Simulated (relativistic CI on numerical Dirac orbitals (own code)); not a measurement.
# One change at a time: Pu⁸⁶⁺

Base calculation: Dirac-Coulomb-Breit CI, separate exchange-only KLI orbitals for each configuration, QED by a radiative potential, unscaled Slater integrals.

CI space (outside the closed core 1s2): 2s2 2p4, 2s 2p5, 2p6, 2s2 2p3 3s, 2s2 2p3 3p, 2p5 3s, 2s2 2p3 3d, 2p5 3p, 2p5 3d, 2s 2p4 3s, 2s 2p4 3p, 2s 2p4 3d, 2s2 2p3 4s, 2s2 2p3 4p, 2s2 2p3 4d, 2s2 2p3 4f, 2s2 2p2 3s2, 2s2 2p2 3s 3p, 2s2 2p3 5s, 2s2 2p2 3s 3d, 2s2 2p3 5p, 2s2 2p2 3p2, 2s2 2p3 5d, 2s2 2p3 5f, 2s2 2p3 5g, 2s 2p4 4s, 2s2 2p2 3p 3d, 2s 2p4 4p, 2s 2p3 3s2, 2s2 2p2 3d2, 2s 2p4 4d, 2s 2p4 4f, 2s 2p3 3s 3p, 2s 2p3 3s 3d, 2s 2p3 3p2, 2s 2p3 3p 3d. Levels of other configurations are missing.

Variants: (1) Breit term removed; (2) non-relativistic limit. Shifts of the energy above 2s2 2p4 3P_2, in eV, for the lowest level and the first level of each name with at least 55 % of one term (blank where a level changes its place among those of its configuration and J or its character, or is not in the variant):

| Level | Base | Δ(1) | Δ(2) |
| --- | --- | --- | --- |
| 2s2 2p4 3P_2 | 0.0 | 0.0 | 0.0 |
| 2s2 2p4 1S_0 | 88.7 | -18.9 |  |
| 2s2 2p4 3P_1 | 4393.6 | +38.6 | -4393.6 |
| 2s2 2p4 1D_2 | 4410.2 | +55.6 | -4358.4 |
| 2s 2p5 3P°_2 | 4999.7 | +7.2 | -4580.6 |
| 2s 2p5 1P°_1 | 5121.6 | -0.6 |  |
| 2s2 2p4 3P_0 | 8859.6 | +78.9 |  |
| 2s 2p5 3P°_0 | 9416.8 | +42.3 | -8997.7 |
| 2s 2p5 3P°_1 | 9460.4 | +54.7 |  |
| 2p6 1S_0 | 10173.6 | +1.6 | -9195.9 |
| 2s2 2p3 3p 3P_0 | 15364.1 | +18.1 | -278.8 |
| 2s2 2p3 3d 3P°_0 | 15469.7 | +17.4 |  |
| 2s2 2p3 3s 3S°_1 | 18231.7 | +73.7 |  |
| 2s2 2p3 3s 3D°_3 | 18236.5 | +96.5 | -3218.7 |
| 2s2 2p3 3s 1D°_2 | 18250.4 | +93.2 | -3217.2 |
| 2s2 2p3 3s 3P°_0 | 18321.0 | +64.6 | -3264.1 |
| 2s2 2p3 3s 3P°_1 | 18324.3 | +68.1 | -3267.4 |
| 2s2 2p3 3p 3D_1 | 18492.3 | +58.3 | -3358.4 |
| 2s 2p4 3s 5P_3 | 18739.8 | +45.7 | -3449.4 |
| 2s 2p4 3s 3P_2 | 18785.0 | +42.4 |  |
| 2s 2p4 3s 3S_1 | 18898.3 | +21.7 |  |
| 2s 2p4 3s 1S_0 | 18955.6 | +17.7 |  |

At this charge energies of transitions that change n are usually good to better than 1 %, and those within a shell (Δn = 0) to a few per cent.

Ionisation energy from one configuration of each of the two ions, the ground ones as tabulated or assumed: base 27394.1 eV; Breit term removed 27432.3 eV. The NIST ASD value (theoretical) is 27400 ± 240 eV.

LS names give the leading component of a level, which can be under half, so a name can repeat, a term be missing and a line seem to break the LS rules.

Timing: 3 timed runs behind this took 1 to 4.1 s of wall time each, on one thread (processor not recorded).
